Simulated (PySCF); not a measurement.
Isomers of C8H8O. Method used: PySCF 2.14.0, PBE0-D3(BJ)/def2-SVP geometry optimisation, gas phase. One conformer each; no zero-point energy, no entropy. No frequencies were run at this level. Point groups hold within 0.08 Å.

Question: Rank from lowest to highest electronic energy at this level (kcal/mol).
A. `[OH:1][c:2]1[cH:3][cH:4][cH:5][c:6]2[c:7]1[CH2:8][CH2:9]2` with H–O1–C2–C3 0°
B. `[O:1]=[CH:2][CH2:3][c:4]1[cH:5][cH:6][cH:7][cH:8][cH:9]1` with O1–C2–C3–C4 -125°, C2–C3–C4–C5 -99°
C. `Cc1cccccc1=O`

Answer: B (0.0), A (11.7), C (15.5).

| SMILES | E (Eh) | E rel (kcal/mol) | dipole (D) | point group | A, B, C (MHz) |
| --- | --- | --- | --- | --- | --- |
| O=CCc1ccccc1 | -384.16790 | 0.0 | 2.62 | C1 | 4092, 980.6, 857.4 |
| Oc1cccc2c1CC2 | -384.14927 | 11.7 | 0.90 | Cs | 2448, 1894, 1082 |
| Cc1cccccc1=O | -384.14318 | 15.5 | 3.71 | near Cs | 2657, 1617, 1012 |

Timing: 3 timed runs behind this (PBE0-D3(BJ)/def2-SVP geometry optimisation; inputs of 17 atoms) needed 62 s to 2.5 min of wall time each, on one thread of Arm Neoverse N1 (where recorded). Some hosts were shared, so the times are rough.
